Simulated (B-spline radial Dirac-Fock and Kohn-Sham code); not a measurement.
## Core and valence levels of Md⁸⁺

System: Md⁸⁺ in the configuration [Rn] 5f7; nuclear rms radius 5.8921 fm (A = 258).

Input of the calculation (task.json; shells as n, l, electrons):

```json
{"items": [{
  "Z": 101,
  "q": 8,
  "cfg": [[1, 0, 2], [2, 0, 2], [2, 1, 6], [3, 0, 2], [3, 1, 6], [3, 2, 10], [4, 0, 2], [4, 1, 6], [4, 2, 10], [4, 3, 14], [5, 0, 2], [5, 1, 6], [5, 2, 10], [5, 3, 7], [6, 0, 2], [6, 1, 6]],
  "A": 258,
  "rrms": 5.8921,
  "do": ["binding"]
}]}
```

Launch: `python xray_run.py task.json out`

These are calculated numbers from a B-spline atomic structure program; the model is Dirac-Fock energy differences between relaxed states, corrected for Breit and QED terms. Correlation energy is missing from these numbers. Energies are counted from the vacuum level.

All terms are in eV, carry their sign (relaxation lowers the binding energy) and add up to the binding energy; ⟨r⟩ is the mean radius of the orbital in the initial state.

```
subshell  −ε (Koopmans)  relaxation    Breit  self-energy  vacuum polarisation  binding energy  ⟨r⟩ (bohr)
      1s       146809.2     -111.53  -669.10      -505.08               146.17        145669.6       0.012
      2s        28764.1      -65.34   -87.50       -88.44                25.15         28548.0       0.049
   2p1/2        27813.5      -72.02  -145.18       -12.37                 4.19         27588.1       0.039
   2p3/2        21650.0      -63.68   -71.05        -8.23                -0.70         21506.4       0.050
      3s         7668.9      -36.27   -18.04       -20.76                 5.98          7599.8       0.127
   3p1/2         7232.8      -38.17   -30.22        -3.47                 1.11          7162.1       0.119
   3p3/2         5765.7      -33.61   -13.82        -2.27                -0.23          5715.8       0.139
   3d3/2         5094.1      -37.72   -12.85         1.21                -0.25          5044.5       0.120
   3d5/2         4816.4      -36.30    -8.53         0.53                -0.23          4771.9       0.126
      4s         2207.0      -16.34    -4.39        -5.71                 1.66          2182.2       0.274
   4p1/2         2003.1      -16.64    -7.48        -0.84                 0.30          1978.4       0.271
   4p3/2         1598.2      -14.30    -2.89        -0.53                -0.08          1580.4       0.309
   4d3/2         1278.3      -14.80    -2.32         0.39                -0.08          1261.5       0.303
   4d5/2         1206.5      -14.15    -1.24         0.21                -0.08          1191.2       0.314
   4f5/2          785.0      -15.43    -0.23         0.37                -0.07           769.7       0.296
   4f7/2          765.2      -15.07     0.26         0.29                -0.06           750.6       0.302
      5s          631.9       -5.87    -1.06        -1.53                 0.45           623.9       0.558
   5p1/2          544.4       -5.64    -1.78        -0.18                 0.07           536.9       0.574
   5p3/2          438.1       -4.50    -0.57        -0.10                -0.03           433.0       0.649
   5d3/2          306.4       -3.95    -0.34         0.12                -0.03           302.2       0.703
   5d5/2          289.9       -3.66    -0.10         0.08                -0.02           286.2       0.728
      5f          142.4       -2.36     0.15         0.08                -0.02           140.3       0.905
      6s          194.4       -0.94    -0.24        -0.38                 0.11           192.9       1.150
   6p1/2          161.6       -0.86    -0.38        -0.04                 0.02           160.3       1.225
   6p3/2          137.2       -0.56    -0.11        -0.01                -0.01           136.5       1.389
```

For the deepest level, K (1s), the Breit terms make up -0.459 % of the binding energy, QED -0.246 % and orbital relaxation -0.077 %.

Spin-orbit splittings: 2p 6081.8 eV, 3p 1446.3 eV, 3d 272.6 eV, 4p 398.0 eV, 4d 70.28 eV, 4f 19.04 eV, 5p 104.0 eV, 5d 15.94 eV.

Going to the tabulated ground configuration of the next ion removes an electron from O6,7 (5f), computed at 140.3 eV. NIST lists 143.9 ± 2.2 eV as the ionisation energy of this species (theoretical), +3.63 eV from the computed value. Where a p, d or f shell is open in either ion the computed value averages over both j values and all terms, while the table refers to the lowest levels; that difference holds spin-orbit splitting (largest in heavy or highly charged ions), term energies where several electrons share open shells, and correlation, and it can reach 10 % or more.
